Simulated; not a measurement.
The plutonium ion Pu2+, configuration [Rn] 5f6. All-electron calculation, scalar-relativistic Kohn-Sham, r2SCAN, spin-polarised, spherical densities, finite nucleus; open shells are filled with parallel spins first (spin-orbit coupling, left out, can overturn this in heavy ions); meta-GGA in the generalised Kohn-Sham scheme; Fermi nuclear charge, rms radius 5.8948 fm. Program: a radial shooting solver on a logarithmic mesh with Libxc functionals.

Unscreened Slater integrals over Kohn-Sham orbitals (hartree). They are taken over the spin-up orbitals.

| integral | value |
|---|---|
| F0(5f,5f) | 0.67654 |
| F2(5f,5f) | 0.32989 |
| F4(5f,5f) | 0.21294 |
| F6(5f,5f) | 0.15541 |
| F0(5f,6p) | 0.56759 |
| F2(5f,6p) | 0.25894 |
| G2(5f,6p) | 0.18369 |
| G4(5f,6p) | 0.13326 |
| F0(5f,6s) | 0.64784 |
| G3(5f,6s) | 0.21181 |
| F0(5f,5d) | 0.81194 |
| F2(5f,5d) | 0.37327 |
| F4(5f,5d) | 0.23720 |
| G1(5f,5d) | 0.43576 |
| G3(5f,5d) | 0.26803 |
| G5(5f,5d) | 0.19081 |
| F0(6p,6p) | 0.51540 |
| F2(6p,6p) | 0.28181 |
| F0(6p,6s) | 0.56306 |
| G1(6p,6s) | 0.35029 |
| F0(6p,5d) | 0.63012 |
| F2(6p,5d) | 0.20773 |
| G1(6p,5d) | 0.060869 |
| G3(6p,5d) | 0.058062 |
| F0(6s,6s) | 0.63404 |
| F0(6s,5d) | 0.74773 |
| G2(6s,5d) | 0.12818 |
| F0(5d,5d) | 1.0622 |
| F2(5d,5d) | 0.56305 |
| F4(5d,5d) | 0.38357 |

Derived for the open shells (J is the average intra-shell exchange parameter used in DFT+U). 5f: F4/F2 = 0.645, F6/F2 = 0.471, J = (286 F2 + 195 F4 + 250 F6)/6435 = 0.02715 hartree.

Time and hardware: the run behind this needed 0.34 s of wall time on one thread (processor not recorded).
